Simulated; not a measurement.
Values are calculated unless marked as measured or tabulated.
Question: The mean radii <r> (bohr) of the occupied orbitals of an atom or ion are listed with their occupations. Level of theory: scalar-relativistic Kohn-Sham, PBE, spin-unpolarised, spherical densities, point nucleus (a radial shooting solver on a logarithmic mesh with Libxc functionals).

orbital  occ.      <r>
1s          2  0.01363
2s          2  0.05702
2p          6  0.05309
3s          2   0.1427
3p          6   0.1452
3d          6   0.1305

Name the element and its charge.

Answer: Z = 92, uranium, charge +68: U68+ in [Ar] 3d6. The 1s radius gives Z: for a bare nucleus <r> = (2 gamma + 1)/(2Z) with gamma = sqrt(1 - (Z/c)^2), 0.01349 bohr for Z = 92, and screening makes it slightly larger (0.01363 here). The occupations add up to 24, and the charge is Z minus that.

Timing: the calculation behind this took 0.09 s of wall time on one thread (processor not recorded).
